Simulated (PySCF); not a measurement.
Ga(H)2(F)(SH2) (FGaH4S), SMILES S.[F][GaH2] (of its parts, which are bonded in the computed structure), neutral, multiplicity 1.

Geometry: PBE-D3(BJ)/def2-SVP.

Computed with M06-2X/def2-TZVPD (PySCF).

The molecule is in vacuum.

Task: Estimate the frontier levels, gap, dipole moment and polarisability. (Estimate from the structure and the level; the computed values follow.)

Result: 
highest occupied level: -9.69 eV
lowest empty level: -0.23 eV
orbital gap: 9.46 eV
dipole moment: 2.76 D
quadrupole, principal values (traceless, Buckingham form, about the centre of nuclear charge): -5.80, -0.64, 6.44 D·Å
mean static polarisability: 54.5 bohr³ (8.07 Å³)
polarisability, principal values: 47.9, 52.7, 62.8 bohr³
